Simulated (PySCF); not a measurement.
## Spin states and ions at one geometry of [Cm(H2O)]3+

PySCF 2.14.0, UKS PBE0, Cm Stuttgart RSC 1997 with ECP60, O def2-SVP, H def2-SVP; non-relativistic Hamiltonian with scalar-relativistic core potentials where named; density fitting; no spin-orbit coupling; singlets restricted, open shells unrestricted. The geometry is relaxed for charge +3, octet, vacuum:

```xyz
4

Cm    0.0000    0.0000    0.0248
O     0.0000    0.0000    2.2470
H     0.7825    0.0000    2.8718
H    -0.7825    0.0000    2.8718
```

Energies count from the relaxed state; an electron taken off or put on is at rest in vacuum. Charges and spins are Mulliken's.

Problem. Order these states by energy, lowest first.
A. charge +2, nonet, vacuum
B. charge +4, nonet, vacuum
C. charge +4, septet, vacuum
D. charge +2, septet, vacuum
E. charge +3, sextet, vacuum
F. charge +3, multiplicity 10, vacuum
G. charge +3, octet, vacuum

Solution. D (-18.38 eV), A (-18.25 eV), G (0.00 eV), E (2.97 eV), F (7.65 eV), C (31.11 eV), B (31.21 eV).

Problem. How do charge and spin on the first atom follow?

Solution. 
| state | spin squared | charge on Cm1 (e) | spin on Cm1 (e) | dipole about the centre of mass (D) |
| --- | --- | --- | --- | --- |
| charge +3, octet, vacuum | 15.76 | 2.58 | 7.00 | 4.53 |
| charge +3, sextet, vacuum | 9.75 | 2.57 | 4.97 | 4.58 |
| charge +3, multiplicity 10, vacuum | 24.76 | 1.94 | 7.99 | 12.19 |
| charge +4, septet, vacuum | 12.97 | 2.90 | 6.98 | 12.08 |
| charge +4, nonet, vacuum | 20.01 | 2.89 | 6.99 | 12.30 |
| charge +2, septet, vacuum | 12.01 | 1.72 | 6.01 | 3.77 |
| charge +2, nonet, vacuum | 20.00 | 1.67 | 8.01 | 4.28 |

With an electron taken off (septet, the lower of the two states computed) the charges change, summed by element, by Cm +0.33 e, O +0.49 e, H +0.18 e. The vertical ionisation energy is 31.11 eV, against −ε(HOMO) = 28.05 eV over both spins of the relaxed state. The level lies 3.1 eV too high, as is usual for semilocal functionals and global hybrids, which keep a self-interaction error.

With an electron put on (septet, the lower of the two states computed) the charges change, summed by element, by Cm -0.86 e, O -0.03 e, H -0.11 e. The vertical electron affinity is 18.38 eV, against −ε(LUMO) = 22.28 eV over both spins of the relaxed state.

Open shells may have lower solutions than those found. Spin squared well over S(S+1) tells of spin contamination.

The PySCF run behind this (4 atoms in its input) took 35 s on 4 threads of Arm Neoverse V1. The host was shared with other jobs, which can slow a run.
